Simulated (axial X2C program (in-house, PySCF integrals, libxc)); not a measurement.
## Potential curves of RbAt, with spin–orbit coupling

Computed with an axial X2C code built on PySCF integrals. Two-component (2c) means X2C with spin–orbit coupling and atomic mean-field two-electron Coulomb and Gaunt terms. Basis: At dyall-cv3z [12s14p10d5f1g], Rb dyall-cv3z [12s13p8d4f1g] (cores contracted in-house); Gaussian nuclei, density fitting, unrestricted open shells. Masses: At 209.987 u, Rb 84.912 u.

State: Ω = 0 (closed shell). Energies in eV from the fragments at the same level (At + Rb). Fits are polynomials in 1 − R0/R over 0.85 to 1.23 times the lowest point R0.

| R (Å) | PBE0 | HF | MP2 | BP86 |
| --- | --- | --- | --- | --- |
| 2.8658 | -2.0545 | -1.0105 | -2.0738 | -2.0211 |
| 2.9975 | -2.2996 | -1.3406 | -2.3246 | -2.2682 |
| 3.0964 | -2.4011 | -1.4933 | -2.4273 | -2.3726 |
| 3.1952 | -2.4513 | -1.5858 | -2.4766 | -2.4264 |
| 3.2940 | -2.4631 | -1.6327 | -2.4861 | -2.4424 |
| 3.4093 | -2.4414 | -1.6444 | -2.4604 | -2.4261 |
| 3.5246 | -2.3926 | -1.6224 | -2.4068 | -2.3832 |
| 3.6728 | -2.3039 | -1.5603 | -2.3108 | -2.3024 |
| 3.8540 | -2.1716 | -1.4519 | -2.1695 | -2.1802 |
| 4.1175 | -1.9608 | -1.2630 | -1.9445 | -1.9849 |
| 4.4798 | -1.6729 | -0.9885 | -1.6357 | -1.7203 |
| 4.9410 | -1.3456 | -0.6594 | -1.2788 | -1.4272 |

Correlated methods: 26 electrons correlated (number of frozen shells: At 5 s, 4 p, 2 d, 1 f; Rb 3 s, 2 p, 1 d), 296 virtual spin orbitals or spinors in MP2.

The state is a single determinant with fixed occupations, the lowest that a limited PBE0 search found. Closed shells are restricted here (equal orbitals for both partners); the stretched side of such a curve lies too high. De is counted from the lowest determinant-based energies of the atoms at the same level, without counterpoise correction. Without a current term, density functionals place determinants with orbital angular momentum somewhat too high. MP2 and coupled cluster on one determinant become unreliable at the stretched end.

(1) Fit the PBE0 curve near its minimum: give the equilibrium distance, the harmonic wavenumber and the well depth.

(2) Fit the HF curve near its minimum: give the equilibrium distance, the harmonic wavenumber and the well depth.

(3) What are Re, ωe and De at the MP2 level?

(4) Fit the BP86 curve near its minimum: give the equilibrium distance, the harmonic wavenumber and the well depth.

Answers

(1) At PBE0, 2c: Re = 3.281 Å, ωe ≈ 117 cm⁻¹, De = 2.46 eV to At + Rb; Be follows as 0.0259 cm⁻¹.

(2) At HF, 2c: Re = 3.386 Å, ωe ≈ 110 cm⁻¹, De = 1.65 eV to At + Rb; Be follows as 0.0243 cm⁻¹.

(3) At MP2, 2c: Re = 3.272 Å, ωe ≈ 120 cm⁻¹, De = 2.49 eV to At + Rb; Be follows as 0.026 cm⁻¹.

(4) At BP86, 2c: Re = 3.296 Å, ωe ≈ 113 cm⁻¹, De = 2.44 eV to At + Rb; Be follows as 0.0257 cm⁻¹.

Cost: 4 timed runs behind this (inputs of 2 atoms) took 3.8 to 20 s of wall time each, on 2 threads of Arm Neoverse V2. The hosts were shared with other jobs, which can slow a run.
